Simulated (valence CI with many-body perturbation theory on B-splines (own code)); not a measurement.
# Lr XCI: calculated level list

Level of theory: valence CI with perturbative core correlation (CI+MBPT): three valence electrons over a frozen Dirac-Fock core [Ne], a basis of 11 s, 11 p, 10 d, 8 f, 5 g, 2 h functions for each j, with the one-electron correlation potential Σ1 (screened to all orders), the two-electron term Σ2, the three-electron term Σ3, Breit, model QED; selected single and double excitations, second order for the rest, scaled by the run's own slope (own B-spline code, finite nucleus).

No measured spectrum was set against this ion. As an estimate, large intervals hold to a few tenths of a per cent, small ones and those within an open d or f shell to about a per cent.

Levels 46 to 90 of 162, with energies above the lowest level, (3s^2 3p1/2) J=1/2. "Leading %" is the weight of the configuration and term that name the level; weights of strongly mixed levels are sums over their largest components and can fall short. In the jj column 3d3/2^4 stands for four electrons in 3d with j = 3/2.

```
No.  Configuration  Term    J  E (Ry)  Leading %                 Leading jj      g
 46       3s 3p 3d   2D°  3/2  352.10         45      3s 3p3/2 3d5/2 (99 %)  1.118
 47         3s 3d2    4P  1/2  353.50         37          3s 3d3/2^2 (71 %)  1.986
 48       3s 3p 3d   2F°  7/2  353.87         70     3s 3p3/2 3d5/2 (100 %)  1.178
 49       3s 3p 3d   2P°  1/2  354.63         82      3s 3p3/2 3d5/2 (99 %)  0.747
 50       3s 3p 3d   2P°  3/2  355.95         72     3s 3p3/2 3d5/2 (100 %)  1.283
 51       3s 3p 3d   2D°  5/2  356.14         61      3s 3p3/2 3d5/2 (99 %)  1.107
 52         3p 3d2   4G°  5/2  366.95         50      3p1/2 3d3/2^2 (100 %)  0.733
 53         3p2 3d    4D  7/2  372.02         48   3p1/2 3p3/2 3d5/2 (92 %)  1.278
 54         3p 3d2   2P°  1/2  372.15         50      3p1/2 3d3/2^2 (100 %)  0.623
 55         3p 3d2   2D°  3/2  372.29         43      3p1/2 3d3/2^2 (100 %)  0.786
 56         3p2 3d    2G  9/2  372.42         54   3p1/2 3p3/2 3d5/2 (81 %)  1.151
 57         3p2 3d    2P  3/2  373.25         50   3p1/2 3p3/2 3d5/2 (90 %)  1.301
 58         3p2 3d    2D  5/2  373.45         38   3p1/2 3p3/2 3d5/2 (80 %)  1.107
 59         3s 3d2    4F  7/2  374.22         37   3p1/2 3p3/2 3d5/2 (50 %)  1.161
 60         3p2 3d    4P  5/2  375.08         42   3p1/2 3p3/2 3d5/2 (88 %)  1.257
 61         3s 3d2    4F  5/2  375.94         56      3s 3d3/2 3d5/2 (94 %)  1.109
 62         3p2 3d    2P  1/2  375.95         36   3p1/2 3p3/2 3d5/2 (70 %)  1.240
 63         3p2 3d    2D  3/2  376.64         42   3p1/2 3p3/2 3d5/2 (79 %)  1.022
 64         3s 3d2    4P  3/2  376.73         73      3s 3d3/2 3d5/2 (96 %)  1.432
 65         3s 3d2    4F  7/2  376.82         38      3s 3d3/2 3d5/2 (64 %)  1.083
 66         3s 3d2    2G  9/2  378.28         60      3s 3d3/2 3d5/2 (81 %)  1.145
 67         3s 3d2    2G  7/2  379.07         52      3s 3d3/2 3d5/2 (78 %)  0.995
 68         3s 3d2    2F  5/2  379.13         39      3s 3d3/2 3d5/2 (74 %)  1.127
 69         3s 3d2    2P  3/2  380.05         35      3s 3d3/2 3d5/2 (72 %)  1.079
 70         3s 3d2    2P  1/2  381.00         46      3s 3d3/2 3d5/2 (70 %)  1.251
 71         3p 3d2   4G°  7/2  395.73         52  3p1/2 3d3/2 3d5/2 (100 %)  0.990
 72         3p 3d2   2D°  5/2  396.07         24  3p1/2 3d3/2 3d5/2 (100 %)  1.037
 73         3p 3d2   4D°  3/2  396.82         41  3p1/2 3d3/2 3d5/2 (100 %)  1.128
 74         3p 3d2   4P°  1/2  397.23         50  3p1/2 3d3/2 3d5/2 (100 %)  1.758
 75         3p 3d2   2H°  9/2  397.29         56  3p1/2 3d3/2 3d5/2 (100 %)  0.984
 76         3p 3d2   2D°  5/2  400.39         28  3p1/2 3d3/2 3d5/2 (100 %)  1.120
 77         3p 3d2   2F°  7/2  400.97         50  3p1/2 3d3/2 3d5/2 (100 %)  1.077
 78         3p 3d2   2P°  3/2  401.66         34  3p1/2 3d3/2 3d5/2 (100 %)  1.315
 79         3s 3d2    4F  9/2  403.05         75         3s 3d5/2^2 (100 %)  1.250
 80         3s 3d2    2D  5/2  404.84         49          3s 3d5/2^2 (99 %)  1.320
 81         3s 3d2    2F  7/2  405.76         63          3s 3d5/2^2 (98 %)  1.083
 82         3s 3d2    2D  3/2  406.41         44          3s 3d5/2^2 (98 %)  1.046
 83         3s 3d2    2S  1/2  408.45         63          3s 3d5/2^2 (99 %)  1.907
 84         3p 3d2   4D°  7/2  425.67         41      3p1/2 3d5/2^2 (100 %)  1.226
 85         3p 3d2   2G°  9/2  426.34         38      3p1/2 3d5/2^2 (100 %)  1.108
 86         3p 3d2   2P°  3/2  427.04         30      3p1/2 3d5/2^2 (100 %)  1.293
 87         3p 3d2   2F°  5/2  427.41         39      3p1/2 3d5/2^2 (100 %)  1.068
 88         3p 3d2   2P°  1/2  430.24         70      3p1/2 3d5/2^2 (100 %)  0.624
 89            3p3   2P°  3/2  464.75         50            3p3/2^3 (100 %)  1.299
 90         3p2 3d    2D  3/2  486.46         30      3p3/2^2 3d3/2 (100 %)  1.150
```

Where two levels of one J and parity lie close, their mixing, g and order are uncertain.

Time and hardware: the run behind this took 69 s of wall time on one thread of Arm Neoverse V1. The host was shared with other jobs.
